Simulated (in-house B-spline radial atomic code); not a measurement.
Values are calculated unless marked as measured or tabulated.
# Am at several levels of theory

Ground configuration [Rn] 5f7 7s2. All numbers come from a B-spline radial code for spherical atoms, all electrons, at the radial basis limit. Mean-field, RPA, GW and linear-response runs are scalar-relativistic (one-electron X2C), no spin-orbit coupling, without Breit or QED terms, open shells spin-polarised at highest spin.

Without the two-electron picture change, the correlation of inner shells comes somewhat too large for so heavy an element.

**Ionisation energy.** The reference is 5.974 eV (NIST, measured).

```csv
method,value (eV),minus reference (eV)
"LDA VWN5, difference of total energies",6.08,+0.11
minus the highest PBE level,3.57,-2.41
"PBE, difference of total energies",5.80,-0.18
G0W0 on PBE,5.94,-0.03
exact exchange + RPA on PBE,6.29,+0.32
exact exchange + RPA + SOSEX on PBE,6.01,+0.03
minus the highest r2SCAN level,3.60,-2.37
"r2SCAN, difference of total energies",5.45,-0.52
minus the highest PBE0 level,4.09,-1.88
"PBE0, difference of total energies",5.68,-0.29
G0W0 on PBE0,6.01,+0.04
minus the highest B3LYP (VWN-RPA) level,4.07,-1.91
"B3LYP (VWN-RPA), difference of total energies",5.97,-0.01
minus the highest CAM-B3LYP level,5.00,-0.97
minus the highest LC-wPBE level,5.70,-0.27
minus the highest Hartree-Fock level,4.96,-1.01
"Hartree-Fock, difference of total energies",4.78,-1.19
G0W0 on Hartree-Fock,5.95,-0.03
"MP2, difference of total energies",6.02,+0.05
```

Which methods come closest, and which lies farthest off?

Closest: B3LYP (VWN-RPA), difference of total energies (-0.01 eV) and G0W0 on Hartree-Fock (-0.03 eV). Farthest: minus the highest PBE level (-2.41 eV). The PBE level misses by -2.4 eV while the PBE energy difference misses by -0.18 eV: the semilocal potential lacks the −1/r tail and the energy is convex in the electron number, but total energies at whole numbers are far better.

Run times: 8 timed runs behind this needed 36 to 58 s of wall time each (median 43 s), on one thread (processor not recorded).
